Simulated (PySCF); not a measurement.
cis-RuBr2(CO)4, C₄Br₂O₄Ru (singlet state).
Bonds: Ru1–Br2, Ru1–C3, Ru1–Br5, Ru1–C6, Ru1–C8, Ru1–C10, C3–O4, C6–O7, C8–O9, C10–O11.

Computed by this run: PBE0-D3(BJ)/def2-SVP geometry optimisation, gas phase, def2 core potentials past Kr in PySCF 2.14.0; density fitting, grid level 1; the optimiser is geomeTRIC in internal coordinates, started from a GFN2-xTB structure with every atom displaced at random (about 0.03 Å).

The end geometry, which sets the zero of energy:
```
atom  x, y, z in Å
Ru1     0.1097   -0.0074    0.1022
Br2     0.0597    0.0348    2.6480
C3      0.2253   -0.0390   -1.7982
O4      0.3020   -0.0601   -2.9312
Br5     2.6550   -0.0514    0.0506
C6     -1.7906    0.0232    0.2245
O7     -2.9236    0.0405    0.3038
C8      0.3189    1.9395    0.2562
O9      0.4827    3.0486    0.3930
C10     0.2626   -1.9523    0.3092
O11     0.3965   -3.0619    0.4728
```

**Question.** These geometries come from the run, each turned onto the end geometry. Order them by energy, lowest first.
A.
```
atom  x, y, z in Å
Ru1     0.1091   -0.0770    0.0610
Br2     0.0219    0.0273    2.5897
C3      0.1243   -0.0374   -1.8625
O4      0.4384   -0.0446   -2.9677
Br5     2.5892   -0.0454   -0.0222
C6     -1.8454    0.0355    0.1981
O7     -2.9238    0.0291    0.3735
C8      0.3229    1.9126    0.2097
O9      0.5531    2.9756    0.5357
C10     0.2322   -1.9010    0.3159
O11     0.4761   -2.9603    0.5995
```
B.
```
atom  x, y, z in Å
Ru1     0.0803   -0.0189    0.0798
Br2     0.0184   -0.0621    2.6334
C3      0.2283   -0.0047   -1.8152
O4      0.3764    0.0103   -2.9376
Br5     2.6300   -0.1058    0.0032
C6     -1.8155    0.0372    0.2385
O7     -2.9498    0.0578    0.3620
C8      0.3093    1.9555    0.1919
O9      0.4943    3.0527    0.3715
C10     0.2691   -1.9540    0.3502
O11     0.4572   -3.0536    0.5533
```
C.
```
atom  x, y, z in Å
Ru1     0.0900   -0.0060    0.0843
Br2     0.0910    0.0325    2.6336
C3      0.2140   -0.0450   -1.8131
O4      0.3143   -0.0571   -2.9433
Br5     2.6379   -0.0701    0.0700
C6     -1.7998    0.0310    0.2125
O7     -2.9360    0.0502    0.3079
C8      0.3129    1.9350    0.2458
O9      0.4860    3.0355    0.4241
C10     0.2593   -1.9433    0.3193
O11     0.4285   -3.0482    0.4899
```
D.
```
atom  x, y, z in Å
Ru1     0.0774   -0.0262    0.0490
Br2     0.0308    0.1929    2.5895
C3      0.1680   -0.0978   -1.8607
O4      0.3842   -0.1410   -2.9757
Br5     2.6161    0.0432   -0.0214
C6     -1.8524   -0.0055    0.2000
O7     -2.9680   -0.0266    0.3453
C8      0.3737    1.9527    0.3032
O9      0.6116    3.0114    0.6154
C10     0.2282   -1.9473    0.2847
O11     0.4284   -3.0413    0.5015
```
E.
```
atom  x, y, z in Å
Ru1     0.0998   -0.0062    0.0935
Br2     0.0342    0.0619    2.6364
C3      0.2365   -0.0533   -1.8075
O4      0.3363   -0.0741   -2.9392
Br5     2.6441   -0.0457    0.0126
C6     -1.7987    0.0239    0.2333
O7     -2.9311    0.0406    0.3318
C8      0.3227    1.9337    0.2609
O9      0.4905    3.0379    0.4302
C10     0.2535   -1.9487    0.3103
O11     0.4099   -3.0556    0.4686
```

**Answer.** E (0.005 eV), C (0.010 eV), B (0.041 eV), D (0.121 eV), A (0.553 eV).

In the order of the answer:

```
step  E above end (eV)  largest force (eV/Å)  rms force component (eV/Å)  rms distance from end (Å)  rms bond change (Å)  bond most changed (Å)
   4             0.005                  0.15                       0.054                      0.027                0.002          Ru1–C8 -0.004
   3             0.010                  0.67                       0.174                      0.026                0.004          Ru1–C6 -0.010
   2             0.041                  0.73                       0.285                      0.069                0.009          Ru1–C8 +0.027
   1             0.121                  1.67                       0.443                      0.123                0.021          Ru1–C8 +0.053
   0             0.553                  6.28                       1.805                      0.111                0.050         Ru1–C10 -0.116
```

What follows is the cost of the whole optimisation. Hardware: one thread, Arm Neoverse V1 (aarch64), no GPU (shared host). Cost: 8.0 min of wall time, 1.3 GiB resident at most.
